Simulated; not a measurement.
Consider the formal exchange of groups at the Al–B bond: `C[BH][AlH2]` + `O[SiH](F)CCl` → `O[Si](F)([AlH2])CCl` + `BC`.

Gas-phase electronic energies from the program, PBE0-D4/def2-TZVP geometries. CCSD(T)/CBS is the MP2 limit (def2-TZVPP, def2-QZVPP) plus CCSD(T) − MP2 in def2-TZVPP, frozen cores. This one scheme is used for every species. Functionals use def2-TZVPP. One conformer a species, not always the lowest. Close contacts that the SMILES don't draw, and that count in the energies: Cl···Al 2.57 Å in `O[Si](F)([AlH2])CCl`.

| species | B97M-V energy (Eh) |
| --- | --- |
| `C[BH][AlH2]` | -308.92882 |
| `O[SiH](F)CCl` | -965.26793 |
| `O[Si](F)([AlH2])CCl` | -1208.23664 |
| `BC` | -65.97270 |

(1) Work out ΔE.

Largest T1 diagnostic among the species: 0.012.

Results:

(1) ΔE = (-1208.23664) + (-65.97270) − (-308.92882) − (-965.26793) = -0.01259 Eh = -33.1 kJ/mol. CCSD(T)/CBS gives -39.2 kJ/mol.

At CCSD(T), def2-SVP lies +7.1 kJ/mol from the extrapolated value and def2-TZVPP +2.2 kJ/mol. In def2-TZVPP, CCSD(T) changes the Hartree–Fock value by −14.5 kJ/mol (the triples alone add −3.7 kJ/mol) and MP2 changes it by −16.9 kJ/mol. Leaving LDA and LC-ωPBE aside and taking each functional with its dispersion term where it has one, the values, not all of them listed here, spread over 13.7 kJ/mol, from PBE-D4 to B97M-V. LDA lies −6.1 kJ/mol from PBE without D4.

Wall-clock times of runs on species here (7 to 11 atoms): LC-wPBE/def2-TZVPP single point (4 runs), 1 to 3.2 s each; PBE0-D4/def2-TZVP vibrational analysis (4 runs), 33 s to 4.8 min each. They ran on 2 to 4 threads of AMD EPYC 9R45 (where recorded). Some hosts were shared, so the times are rough. The program was a development build.
